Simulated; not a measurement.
The roentgenium ion Rg33+, configuration [Xe] 4f14 5d(3/2: 4, 5/2: 5) 5f(5/2: 1, 7/2: 0) (not the ground configuration). Calculated with a radial shooting solver on a logarithmic mesh with Libxc functionals: Dirac Kohn-Sham, relativistic LDA (MacDonald-Vosko exchange, VWN5 correlation), spin-unpolarised, spherical densities, finite nucleus; Fermi nuclear charge, rms radius 6.05 fm (estimated from 0.836 A^(1/3) + 0.57 fm).

Unscreened Slater integrals over Kohn-Sham orbitals (cm^-1). Large and small components are both included. Empty in this configuration: 5f7/2.

F0(5f5/2,5f5/2): 339460
F2(5f5/2,5f5/2): 176000
F4(5f5/2,5f5/2): 120280
F0(5f5/2,5d5/2): 345930
F2(5f5/2,5d5/2): 179770
F4(5f5/2,5d5/2): 123180
G1(5f5/2,5d5/2): 220600
G3(5f5/2,5d5/2): 142840
G5(5f5/2,5d5/2): 104840
F0(5f5/2,5d3/2): 351140
F2(5f5/2,5d3/2): 181740
G1(5f5/2,5d3/2): 225220
G3(5f5/2,5d3/2): 144860
F0(5f5/2,5p3/2): 355490
F2(5f5/2,5p3/2): 184420
G2(5f5/2,5p3/2): 174370
G4(5f5/2,5p3/2): 122450
F0(5f5/2,5f7/2): 337240
F2(5f5/2,5f7/2): 174930
F4(5f5/2,5f7/2): 119560
G2(5f5/2,5f7/2): 174190
G4(5f5/2,5f7/2): 119130
G6(5f5/2,5f7/2): 90058
F0(5d5/2,5d5/2): 353570
F2(5d5/2,5d5/2): 186410
F4(5d5/2,5d5/2): 129130
F0(5d5/2,5d3/2): 359130
F2(5d5/2,5d3/2): 188810
G2(5d5/2,5d3/2): 187430
G4(5d5/2,5d3/2): 129910
F0(5d5/2,5p3/2): 363750
F2(5d5/2,5p3/2): 192040
G1(5d5/2,5p3/2): 243550
G3(5d5/2,5p3/2): 155560
F0(5d5/2,5f7/2): 343580
F2(5d5/2,5f7/2): 178530
F4(5d5/2,5f7/2): 122340
G1(5d5/2,5f7/2): 220210
G3(5d5/2,5f7/2): 142320
G5(5d5/2,5f7/2): 104400
F0(5d3/2,5d3/2): 365110
F2(5d3/2,5d3/2): 192070
F0(5d3/2,5p3/2): 370010
F2(5d3/2,5p3/2): 195790
G1(5d3/2,5p3/2): 248110
G3(5d3/2,5p3/2): 158950
F0(5d3/2,5f7/2): 348630
F2(5d3/2,5f7/2): 180210
G3(5d3/2,5f7/2): 143110
G5(5d3/2,5f7/2): 104780
F0(5p3/2,5p3/2): 375370
F2(5p3/2,5p3/2): 200680
F0(5p3/2,5f7/2): 352870
F2(5p3/2,5f7/2): 182660
G2(5p3/2,5f7/2): 172670
G4(5p3/2,5f7/2): 121130
F0(5f7/2,5f7/2): 335090
F2(5f7/2,5f7/2): 173990
F4(5f7/2,5f7/2): 118970
F6(5f7/2,5f7/2): 89944

The calculation behind this took 0.15 s of wall time on one thread (processor not recorded).
